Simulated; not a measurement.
Reactions of H$_{6}$N$_{3}$Y, SMILES `[NH2][Y]([NH2])[NH2]`.

Computed with an electronic-structure code on PBE0-D4/def2-TZVP structures; ΔE is electronic, products minus reactants. CBS: MP2 limit from def2 TZ/QZ plus the TZ coupled-cluster correction, frozen cores. This one scheme is used for every species. DFT in def2-TZVPP. def2 core potentials past Kr. For Ga, Mg, Ti, Y outer-core shells are correlated without core-valence functions, which leaves a few kJ/mol of doubt a bond. Scalar relativity is left out up to krypton. One conformer a species, not always the lowest.

| reaction | B97M-V (kcal/mol) | LDA (SPW92) (kcal/mol) | CCSD/CBS(def2) (kcal/mol) |
| --- | --- | --- | --- |
| `[NH2][Y]([NH2])[NH2]` + `[F][Mg][O][SiH3]` → `[NH2][Y]([NH2])[F]` + `[NH2][Mg][O][SiH3]` | -5.5 | -6.2 | -4.4 |
| `[NH2][Y]([NH2])[NH2]` + H–F → `[NH2][Y]([NH2])[F]` + NH₃ | -36.0 | -33.1 | -32.9 |
| `[NH2][Y]([NH2])[NH2]` + CH₄ → `[CH3][Y]([NH2])[NH2]` + NH₃ | 29.5 | 29.0 | 29.3 |
| `[NH2][Y]([NH2])[NH2]` + HCl → `[NH2][Y]([NH2])[Cl]` + NH₃ | -37.1 | -33.2 | -35.8 |
| `[NH2][Y]([NH2])[NH2]` + `C=C(C)Cl` → `[CH3][Y]([NH2])[NH2]` + `C=C(N)Cl` | 30.7 | 28.0 | 33.2 |
| `[NH2][Y]([NH2])[NH2]` + CH₃OH → `C[O][Y]([NH2])[NH2]` + NH₃ | -20.8 | -19.7 | -19.8 |
| `[NH2][Y]([NH2])[NH2]` + `[CH3][Mg][F]` → `[CH3][Y]([NH2])[NH2]` + `[NH2][Mg][F]` | 13.5 | 14.3 | 12.7 |
| `[NH2][Y]([NH2])[NH2]` + `FC1=N[SiH]1Cl` → `[NH2][Y]([NH2])[Cl]` + `N[SiH]1N=C1F` | -30.8 | -28.9 | -31.3 |
| `[NH2][Y]([NH2])[NH2]` + `[SiH3][O][Ga]([Cl])[Cl]` → `[NH2][Y]([NH2])[Cl]` + `[NH2][Ga]([Cl])[O][SiH3]` | -19.0 | -19.2 | -20.6 |
| `[NH2][Y]([NH2])[NH2]` + `[OH][Ti]([OH])([F])[Cl]` → `[NH2][Y]([NH2])[OH]` + `[NH2][Ti]([OH])([F])[Cl]` | -5.9 | -6.0 | -7.6 |

Question: Give the CCSD(T)/CBS values in the same order. (Best estimate.)

Answer: Computed: -4.4, -32.6, 29.3, -35.3, 33.1, -20.0, 13.0, -30.3, -20.2, -7.6 kcal/mol.

Largest T1 diagnostic: 0.024, for `[NH2][Ti]([OH])([F])[Cl]`.

Wall-clock times of runs on species here (2 to 12 atoms): PBE0-D4/def2-TZVPP single point (23 runs), 0.15 to 10 s each on 2 to 4 threads; B97M-V/def2-TZVPP single point (23 runs), 0.45 to 22 s each on 2 to 4 threads; CCSD(T)/def2-TZVPP single point (23 runs), 0.25 s to 13 min each on 2 to 4 threads, plus one NVIDIA H100 GPU for one of the runs; PBE0-D4/def2-TZVP vibrational analysis (23 runs), 1.2 s to 7 min each on 2 to 4 threads, plus one NVIDIA H100 GPU for one of the runs. They ran on various AMD EPYC, Arm Neoverse and Intel Xeon processors (where recorded). Some hosts and some GPUs were shared, and the program was a development build.
